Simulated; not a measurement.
Lr61+, 42 electrons, occupied as [Kr] 4d6.

Method: non-relativistic Kohn-Sham, TPSS, spin-polarised, spherical densities, point nucleus; open shells are filled with parallel spins first (spin-orbit coupling, left out, can overturn this in heavy ions); meta-GGA in the generalised Kohn-Sham scheme; relativity is left out, which matters for an element this heavy; computed with a radial shooting solver on a logarithmic mesh with Libxc functionals.

Energy parts (hartree):
| part | energy |
|---|---|
| total | -30597.1318 |
| kinetic | 30594.6311 |
| electron-nucleus | -66570.3363 |
| Hartree | 5757.0668 |
| exchange-correlation | -378.4934 |

Orbitals (lengths in bohr, moments of r in powers of bohr; <r^-3> diverges for s and p1/2):
| orbital | occ. | eigenvalue (hartree) | <r^4> | <r^-3> |
|---|---|---|---|---|
| 1s down | 1 | -4796.814 | 2.076e-07 | - |
| 1s up | 1 | -4796.813 | 2.076e-07 | - |
| 2s up | 1 | -955.3410 | 0.00003177 | - |
| 2s down | 1 | -955.0517 | 0.00003178 | - |
| 2p up | 3 | -931.4254 | 0.00001958 | 40050 |
| 2p down | 3 | -931.2102 | 0.00001957 | 40070 |
| 3s up | 1 | -338.4809 | 0.0009218 | - |
| 3s down | 1 | -338.3749 | 0.0009185 | - |
| 3p up | 3 | -327.0529 | 0.0007859 | 9608 |
| 3p down | 3 | -326.9362 | 0.0007834 | 9613 |
| 3d up | 5 | -306.1558 | 0.0004831 | 1763 |
| 3d down | 5 | -305.9337 | 0.0004824 | 1762 |
| 4s up | 1 | -164.0897 | 0.01189 | - |
| 4s down | 1 | -163.5217 | 0.01194 | - |
| 4p up | 3 | -158.6954 | 0.01141 | 3255 |
| 4p down | 3 | -158.1097 | 0.01147 | 3238 |
| 4d up | 5 | -149.0924 | 0.009972 | 580.1 |
| 4d down | 1 | -148.4760 | 0.01003 | 579.1 |

The highest occupied level is 4d down at -4040.2 eV. Virial ratio -V/T = 2.00008. For comparison, the ionisation energy in NIST's Atomic Spectra Database is 4082 eV (theoretical). In exact Kohn-Sham theory the highest level is minus the ionisation energy, but local and semilocal functionals leave it too shallow, through self-interaction and a potential that decays too fast; potentials with the right tail come closer. The spin density at the nucleus is -8.82 e/bohr^3 (1s -0.19, 2s -13.65, 3s -13.14, 4s 18.16).

The run behind this took 0.14 s (wall time) on one thread (processor not recorded).
